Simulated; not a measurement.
Two members of one family (1-ethyl-3-methylimidazolium salts), computed with an electronic-structure code in the gas phase; def2 core potentials for I, no spin–orbit coupling. The two geometries come from different levels. A negative affinity means that the extra electron isn't bound at that geometry and level; within about 0.2 eV of zero the sign isn't settled. Binding counts from free atoms in the multiplicity of their measured ground term, without zero-point energy. Sets without diffuse functions give affinities that are too small. A dash marks a value that wasn't run or was left out as unsound. The structures are stationary points that may keep the symmetry of their start. Remarks come from the PBE and PBE0 runs and from stability tests at other levels; not every state was tested. A HOMO above zero means that the electron is unbound at that level and held by the basis, or that self-interaction error raises the level; the energy of removing that electron tells which.

First: 1-ethyl-3-methylimidazolium iodide (singlet, charge 0, PBE-D4/def2-SVP geometry).

```xyz
20

C    -1.658    2.135    0.622
C    -1.583    0.692    1.113
N    -0.749   -0.152    0.252
C    -0.977   -0.421   -1.091
C     0.112   -1.112   -1.557
N     0.991   -1.268   -0.494
C     2.370   -1.717   -0.574
C     0.498   -0.584    0.574
H    -2.252    2.739    1.334
H    -2.147    2.202   -0.371
H    -0.635    2.561    0.549
H    -1.128    0.654    2.122
H    -2.588    0.225    1.184
H    -1.893   -0.110   -1.599
H     0.330   -1.513   -2.551
H     2.535   -2.213   -1.547
H     2.591   -2.431    0.241
H     3.024   -0.819   -0.467
H     0.892   -0.647    1.591
I     2.269    1.779    0.667
```

```tsv
level	HOMO (eV)	LUMO (eV)	gap (eV)	vertical IE (eV)	vertical EA (eV)	vertical triplet (eV)	binding per atom (eV)
PBE-D4/def2-SVP	-4.05	-1.44	2.61	–	–	–	4.36
PBE-D4/def2-TZVP	-4.33	-1.62	2.71	7.03	-0.68	3.18	4.30
r2SCAN-D4/def2-TZVP	-4.53	-1.48	3.05	–	–	–	4.17
PBE0-D4/def2-SVP	-5.06	-0.64	4.43	–	–	–	4.27
PBE0-D4/def2-TZVP	-5.25	-0.78	4.47	7.06	-0.67	3.23	4.21
```

Remarks: HOMO above zero (-1 doublet).

Second: 1-ethyl-3-methylimidazolium bromide (singlet, charge 0, r2SCAN-D4/def2-SVP geometry).

```tsv
atom	x (Å)	y (Å)	z (Å)
C1	1.547	-1.450	-1.731
C2	0.548	-1.864	-0.661
N3	0.204	-0.758	0.232
C4	1.086	-0.092	1.071
C5	0.420	0.981	1.582
N6	-0.862	0.961	1.057
C7	-1.829	2.042	1.107
C8	-0.938	-0.042	0.154
H9	1.731	-2.296	-2.410
H10	2.510	-1.155	-1.286
H11	1.141	-0.600	-2.303
H12	-0.395	-2.195	-1.121
H13	0.925	-2.695	-0.041
H14	2.098	-0.449	1.242
H15	0.738	1.749	2.282
H16	-1.510	2.771	1.860
H17	-2.821	1.654	1.376
H18	-1.863	2.499	0.100
H19	-1.851	-0.386	-0.318
Br20	-0.880	1.325	-2.192
```

Question: What does the change do? Estimate second minus first.

Answer: 
```tsv
level	Δ HOMO (eV)	Δ LUMO (eV)	Δ gap (eV)	Δ vertical IE (eV)	Δ vertical EA (eV)	Δ vertical triplet (eV)	Δ binding per atom (eV)
PBE-D4/def2-SVP	-0.07	0.34	0.40	–	–	–	0.02
PBE-D4/def2-TZVP	-0.17	0.27	0.44	0.31	-0.31	0.33	0.02
r2SCAN-D4/def2-TZVP	-0.18	0.29	0.47	–	–	–	0.03
PBE0-D4/def2-SVP	-0.15	0.38	0.53	–	–	–	0.02
PBE0-D4/def2-TZVP	-0.26	0.31	0.57	0.35	-0.36	0.37	0.02
```

Remarks: HOMO above zero (-1 doublet).

Wall-clock times with 20 atoms in the input: PBE-D4/def2-SVP single point (2 runs), 2.8 to 2.9 s each; PBE0-D4/def2-SVP single point (2 runs), 4.7 to 4.8 s each; r2SCAN-D4/def2-TZVP single point (2 runs), 10 to 12 s each; PBE-D4/def2-TZVP single point (8 runs), 6.5 to 18 s each; PBE-D4/def2-SVP relaxation, 16 s; r2SCAN-D4/def2-SVP relaxation, 31 s; PBE0-D4/def2-TZVP single point (8 runs), 12 s to 2.1 min each. They ran on 4 threads of Arm Neoverse V2. Launch command: `dft run in.yaml --threads 4 --pin off --events-out ev --progress --plain --max-ram 6963MiB`. This isn't a like-for-like benchmark. The hosts were shared, and the program was a development build.
